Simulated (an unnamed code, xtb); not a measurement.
**Two structures of C4H8AlCl**

We compare a, `C/C=[C](/C)[AlH][Cl]`, a singlet, with b, a singlet given by its coordinates. Both are isolated molecules in the gas phase, relaxed with PBE-D3(BJ)/def2-SVP; the shapes shown needn't be the lowest conformers.

a (Å):

```xyz
14

C    -0.1458   -0.4653   -0.4364
C    -0.5719    0.6665   -1.3228
C    -0.8222    1.9576   -0.9719
C    -1.2507    2.9632   -2.0195
Al   -0.6424    2.5659    0.8786
Cl   -1.1001    4.6161    1.2258
H    -0.8794   -1.2996   -0.4800
H     0.8214   -0.8938   -0.7783
H    -0.0310   -0.1674    0.6248
H    -0.6923    0.3903   -2.3931
H    -1.3026    2.5099   -3.0326
H    -2.2474    3.3963   -1.7879
H    -0.5563    3.8291   -2.0672
H    -0.1957    1.7308    2.1593
```

b (Å):

```xyz
14

C     1.2744   -2.2789   -0.1869
C     0.9562   -1.8137    1.0705
C     0.5875   -0.4292    1.3988
C    -0.9889   -0.1978   -1.6683
Al   -0.8782   -0.9760    0.1234
Cl   -2.5117   -2.1177    0.9005
H     1.5702   -1.5957   -1.0013
H     1.3668   -3.3571   -0.3810
H     0.7189   -2.5770    1.8356
H     0.4012   -0.2185    2.4630
H     1.1761    0.3593    0.8916
H    -1.2410   -0.9682   -2.4248
H    -0.0452    0.2974   -1.9745
H    -1.7950    0.5653   -1.6936
```

Close contacts (Å): C1–C2 1.38, C1–Al5 2.54, C2–C3 1.47, C2–Al5 2.23, C3–Al5 2.02, C4–Al5 1.96, Al5–Cl6 2.14, C1–H7 1.10, C1–H8 1.10, C2–H9 1.11, C3–H10 1.10, C3–H11 1.11, C4–H12 1.11, C4–H13 1.11, C4–H14 1.11.

**Question.** Estimate E(b) − E(a) at the level CCSD(T)/def2-SVP + ΔMP2/def2-TZVPP.

**Answer.** Calculated at CCSD(T)/def2-SVP + ΔMP2/def2-TZVPP: E(b) − E(a) = −0.373 eV, so structure b lies lower.

Level by level:

```tsv
level	geometry	E(b) − E(a) (eV)	departure from the last row (eV)	job, with rough time for the two
PBE-D3(BJ)/def2-SVP	PBE-D3(BJ)/def2-SVP	−0.409	−0.036	optimisation, 62 s
HF/def2-SVP	PBE-D3(BJ)/def2-SVP	−0.080	+0.294	part of the CCSD(T) run
MP2/def2-SVP	PBE-D3(BJ)/def2-SVP	−0.280	+0.094	part of the CCSD(T) run
CCSD(T)/def2-SVP	PBE-D3(BJ)/def2-SVP	−0.206	+0.168	single point
CCSD(T)/def2-SVP + ΔMP2/def2-TZVPP	PBE-D3(BJ)/def2-SVP	−0.373		single point, 37 s
```

None of the levels shown reverses the order. The largest departure from CCSD(T)/def2-SVP + ΔMP2/def2-TZVPP is that of HF/def2-SVP, 0.294 eV. Levels run at GFN2-xTB geometries aren't shown. The last row adds to CCSD(T) the change of the MP2 difference between the two basis sets, here −0.168 eV, a large step that makes the value less sure.

With thermal terms from frequencies at re-optimised GFN2-xTB minima (ideal gas, soft modes damped towards free rotors, one conformer each, 298.15 K, 1 atm): on the last row, ΔE + ΔZPE = −0.392, ΔH = −0.375, ΔG = −0.431 eV.

The correlated steps freeze 14 core orbitals. Codes used: unnamed code, xtb 6.7.1; the last row on 4 threads of Arm Neoverse V2 on a shared host.

Wall times with 14 atoms in the input: unnamed code (10 runs), 0.14 to 55 s each. They ran on 4 threads of Arm Neoverse V2. The machines were shared with other jobs. The unnamed code was a development build.
